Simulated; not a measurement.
Polarisabilities and homonuclear dispersion coefficients (atomic units). Code: a radial shooting solver on a logarithmic mesh with Libxc functionals. Model: non-relativistic Kohn-Sham, LDA (Slater exchange, VWN5 correlation), spin-polarised, spherical densities, point nucleus. Response by self-consistent Sternheimer equations with the Hartree and adiabatic LDA kernel. "Uncoupled" leaves out the induced potential. Quadrupole and octupole values are given only where no p, d or f shell is open. The Sternheimer factor gamma scales a distant field gradient at the nucleus by 1 - gamma.

species	configuration	alpha1 (bohr^3)	alpha1, uncoupled	alpha2 (bohr^5)	alpha3 (bohr^7)	C6	C8	Sternheimer gamma	recommended alpha1
Mg	[Ne] 3s2	71.38	122.2	869.6	16740	622.8	43780	-0.184	71.2 +/- 0.4
Al+	[Ne] 3s2	23.47	40.44	126.3	1084	117.0	3842	-0.739	-
Si2+	[Ne] 3s2	11.31	19.35	35.66	180.7	38.14	758.7	-0.775	-
P3+	[Ne] 3s2	6.485	11.00	13.60	46.05	16.05	217.6	-0.719	-
S4+	[Ne] 3s2	4.117	6.931	6.184	15.03	7.860	77.74	-0.650	-
Cl5+	[Ne] 3s2	2.797	4.677	3.161	5.785	4.260	32.18	-0.586	-
Ar6+	[Ne] 3s2	1.996	3.317	1.757	2.506	2.487	14.83	-0.530	-
K7+	[Ne] 3s2	1.478	2.443	1.042	1.188	1.536	7.412	-0.482	-
Ca8+	[Ne] 3s2	1.127	1.854	0.6499	0.6044	0.9927	3.954	-0.442	-

Recommended values: Schwerdtfeger and Nagle, table of static dipole polarisabilities (2023 update), measured or computed.

Run times: 9 timed runs behind this took 0.36 to 0.41 s of wall time each (median 0.37 s), on one thread (processor not recorded).
